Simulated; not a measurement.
A set of 12 reactions (group exchange), with CCSD(T)/CBS values in kJ/mol:

| reaction | ΔE |
| --- | --- |
| `[CH3][AlH][SH]` + `C[SiH2]CBr` → `C[SiH2][CH2][AlH][SH]` + `CBr` | -13.0 |
| `N[SiH2]N` + `FC[TeH]` → `N[SiH2]C(F)[TeH]` + NH₃ | 59.0 |
| `[Cl][GeH2][SeH]` + `FCS` → `FC(S)[SeH]` + `[Cl][GeH3]` | 108.0 |
| `[AlH2][O][GaH2]` + `F[SiH2][AlH][Cl]` → `F[SiH]([AlH2])[AlH][Cl]` + `[OH][GaH2]` | 131.0 |
| `N[Si@H](F)S[Si@@H](N)Cl` + `CCl` → `N[SiH](F)Cl` + `CS[SiH](N)Cl` | -51.0 |
| `[Cl][GeH3]` + `C#[C][AlH2]` → `C#[C][AlH][GeH3]` + HCl | 36.5 |
| `C#CCCN` + `CCCCC` → `C#CCCCCCCC` + NH₃ | -37.7 |
| `CB(O)C=O` + `C/C=C/O` → `C/C=C(\O)C=O` + `CBO` | 4.4 |
| `C[Se][SiH3]` + `OC(O)O` → `C[Se]C(O)O` + `O[SiH3]` | -17.6 |
| `BCC=O` + `FCCCl` → `BC(F)CCl` + `CC=O` | 16.7 |
| `B[CH]([SiH3])[ZnH]` + `C/C=C(\F)OC` → `C/C=[C](/F)[ZnH]` + `BC([SiH3])OC` | 110.4 |
| `[BH2][GaH][CH2][SiH2]F` + `F[SiH3]` → `F[SiH2]C[SiH2]F` + `[BH2][GaH2]` | -1.1 |

Calculated with an electronic-structure code (gas phase, PBE0-D4/def2-TZVP geometries, no zero-point term in ΔE). CCSD(T)/CBS adds triple-zeta CCSD(T) − MP2 to the extrapolated MP2 energy (def2 sets, frozen cores). This one scheme is used for every species. Double bonds are as drawn, so ΔE can hold a change between cis and trans. DFT in def2-TZVPP. B3LYP here is the variant with VWN-RPA as its local correlation; programs differ in this. Elements past krypton have def2 core potentials. For Br, Ga, Ge, Se, Te outer-core shells are correlated without core-valence functions, which leaves a few kJ/mol of doubt a bond. Scalar relativity is left out up to krypton. One conformer a species, not always the lowest. Close contacts that the SMILES don't draw, and that count in the energies: Cl···Al 2.51 Å in `F[SiH]([AlH2])[AlH][Cl]`.

Give the mean, mean absolute and largest difference (level minus CCSD(T)/CBS, kJ/mol) for: PBE-D4, r2SCAN-D4, B3LYP-D4, ωB97X-V, ωB97M-V, PBE, r2SCAN, MP2/def2-TZVPP, SCS-MP2/def2-TZVPP, CCSD(T)/def2-TZVPP, HF/def2-QZVPP, SCS-MP2/def2-QZVPP, HF/CBS(def2), MP2/CBS(def2). (Estimate.)

The calculation gave: 
```
             level  mean  mean absolute  largest
            PBE-D4  -5.0            8.9    -35.0
         r2SCAN-D4  -1.2            3.8    -13.3
          B3LYP-D4   0.2            3.8     -8.2
           ωB97X-V   1.0            3.4      8.7
           ωB97M-V   0.4            2.8      7.9
               PBE  -3.4            7.9    -30.1
            r2SCAN  -0.6            4.0    -13.0
    MP2/def2-TZVPP   1.6            4.3     11.7
SCS-MP2/def2-TZVPP   3.2            5.1     20.7
CCSD(T)/def2-TZVPP   0.7            1.2      4.0
     HF/def2-QZVPP  12.1           17.8     53.0
SCS-MP2/def2-QZVPP   2.8            4.9     19.3
      HF/CBS(def2)  12.1           17.9     53.3
     MP2/CBS(def2)   0.9            3.7      7.8
```

The largest T1 diagnostic in the set is 0.015, for `[OH][GaH2]` (customary mark 0.02).

CCSD(T)/CBS is a level of theory with its own doubt, and the functionals carry their triple-zeta basis error, so these figures describe this set and don't rank the functionals.

Wall times of runs on species here (2 to 25 atoms): PBE-D4/def2-TZVPP single point (46 runs), 0.25 to 11 s each on 2 to 4 threads, plus one NVIDIA H100 GPU for 3 of the runs; B3LYP-D4/def2-TZVPP single point (46 runs), 0.25 to 11 s each on 2 to 4 threads, plus one NVIDIA H100 GPU for 3 of the runs; B97M-V/def2-TZVPP single point (36 runs), 0.7 to 22 s each on 2 to 4 threads, plus one NVIDIA H100 GPU for 2 of the runs; CCSD(T)/def2-QZVPP single point (9 runs), 0.95 to 32 s each on 2 threads, plus one NVIDIA H100 GPU for 5 of the runs; PBE0-D4/def2-TZVP relaxation (46 runs), 0.65 s to 2.6 min each on 2 to 4 threads, plus one NVIDIA H100 GPU for 4 of the runs; PBE0-D4/def2-TZVP vibrational analysis (34 runs), 1.5 s to 4.3 min each on 2 to 4 threads. They ran on various AMD EPYC, Arm Neoverse and Intel Xeon processors (where recorded). Some hosts and some GPUs were shared with other jobs. The program was a development build.
